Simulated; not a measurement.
Polarisability of the americium ion Am+, [Rn] 5f7 7s1, at imaginary frequency. All-electron calculation, scalar-relativistic Kohn-Sham, LB94 model potential, spin-polarised, spherical densities, finite nucleus; open shells are filled with parallel spins first (spin-orbit coupling, left out, can overturn this in heavy ions); Fermi nuclear charge, rms radius 5.9048 fm. Program: a radial shooting solver on a logarithmic mesh with Libxc functionals. Response by self-consistent Sternheimer equations with the Hartree and adiabatic LDA kernel, the relativistic mass of each level held fixed and spin-orbit coupling left out.

| w (hartree) | alpha1(iw) (bohr^3) |
|---|---|
| 0.00266 | 45.21 |
| 0.0143 | 45.01 |
| 0.0360 | 43.88 |
| 0.0697 | 40.66 |
| 0.118 | 34.59 |
| 0.186 | 26.71 |
| 0.280 | 19.37 |
| 0.413 | 13.85 |
| 0.605 | 9.973 |
| 0.892 | 7.057 |
| 1.35 | 4.679 |
| 2.12 | 2.764 |
| 3.59 | 1.377 |
| 6.94 | 0.5171 |
| 17.5 | 0.1153 |

Static values: alpha1 = 45.22 bohr^3 (6.701 angstrom^3; uncoupled 81.90).

Timing: the calculation behind this took 4 s on one thread (processor not recorded).
